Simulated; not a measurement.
The numbers below are computed, except where a source is named.
Kinetic energies: the exact non-interacting value of the Kohn-Sham orbitals and orbital-free approximations, as 100 (|E| - |E exact|)/|E exact|, negative where the magnitude is too small. Species: Mn [Ar] 3d5 4s2; Lu+ [Xe] 4f14 6s2. Level of theory: non-relativistic Kohn-Sham, exchange-only B88, spin-polarised, spherical densities, point nucleus (a radial shooting solver on a logarithmic mesh with Libxc functionals). Every spin shell is full or empty, so the densities are truly spherical. Functionals are evaluated on that one density, not self-consistently.

functional            Mn      Lu+
exact (hartree)  1149.97  13852.4
Thomas-Fermi       -6.63    -4.86
von Weizsacker    -47.29   -63.10
TF + vW/9          -0.77    -0.76
revAPBEK           +0.35    +0.13
Thakkar            -0.39    -0.80
PG1               +20.26   +12.95
DePristo-Kress     -0.10    -0.25
Ernzerhof          -0.33    -0.54

Cost: of two timed runs behind this, the shorter needed 0.14 s of wall time and the longer 0.25 s, on one thread (processor not recorded).
